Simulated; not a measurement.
Reactions of `C[N](C)[Ga]([OH])[F]`.

Gas-phase electronic energies from the program, PBE0-D4/def2-TZVP geometries. CCSD(T)/CBS is the MP2 limit (def2-TZVPP, def2-QZVPP) plus CCSD(T) − MP2 in def2-TZVPP, frozen cores. This one scheme is used for every species, atoms too. DFT in def2-TZVPP. B3LYP here is the variant with VWN-RPA as its local correlation; programs differ in this. Open shells (•) are unrestricted, without spin–orbit coupling. Spin–orbit coupling would lower the free atoms: a little for C, F, O; clearly for Ga. For Br, Ga outer-core shells are correlated without core-valence functions, so the limit isn't a true one: a few kJ/mol of doubt a bond, and 10 to 20 or more in all where bonds break to atoms. Scalar relativity is left out up to krypton. One conformer a species, not always the lowest.

```
                                                          reaction  CCSD/CBS(def2) (kJ/mol)  B3LYP-D4 (kJ/mol)  MP2/CBS(def2) (kJ/mol)  r2SCAN-D4 (kJ/mol)
`C[N](C)[Ga]([OH])[F]` + HBr → `[OH][Ga]([F])[Br]` + dimethylamine                      -77                -79                     -74                 -84
`C[N](C)[Ga]([OH])[F]` + H₂S → `[OH][Ga]([F])[SH]` + dimethylamine                      -47                -50                     -45                 -55
       `C[N](C)[Ga]([OH])[F]` + H₂S → `C[N](C)[Ga]([F])[SH]` + H₂O                      -36                -35                     -40                 -37
         `C[N](C)[Ga]([OH])[F]` → 2 C• + F• + Ga• + 7 H• + N• + O•                     4740               4782                    4921                4800
```

(1) Give the CCSD(T)/CBS values in the same order. (An estimate is asked.)

Largest T1 diagnostic: 0.014, for `[OH][Ga]([F])[SH]`.

Results:

(1) The program gave: -74, -46, -38, 4816 kJ/mol.

Wall times of runs on species here (2 to 13 atoms): PBE0-D4/def2-TZVPP single point (8 runs), 0.2 to 7.5 s each on 2 threads, plus one NVIDIA H100 GPU for 2 of the runs; PBE0-D4/def2-TZVP relaxation (8 runs), 0.6 to 85 s each on 2 threads, plus one NVIDIA H100 GPU for 2 of the runs. The processor was AMD EPYC 7R13 (where recorded). Some hosts and some GPUs were shared with other jobs. The program was a development build.
